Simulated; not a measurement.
Species: At+. Configuration: [Hg] 6p4 (the NIST ground configuration). Method: scalar-relativistic Kohn-Sham, PW91, spin-polarised, spherical densities, point nucleus; open shells are filled with parallel spins first (spin-orbit coupling, left out, can overturn this in heavy ions); computed with a radial shooting solver on a logarithmic mesh with Libxc functionals.

X-ray form factor f0, the Fourier transform of the density (f0(0) = 84):

sin(theta)/lambda (1/angstrom)  f0 (electrons)
0.05                                    82.863
0.1                                     79.855
0.15                                    75.853
0.2                                     71.619
0.25                                    67.549
0.3                                     63.757
0.4                                     56.952
0.5                                     51.038
0.6                                     45.956
0.8                                     37.931
1                                       31.820
1.25                                    25.776
1.5                                     21.204
2                                       15.842

The calculation behind this took 0.39 s of wall time on one thread (processor not recorded).
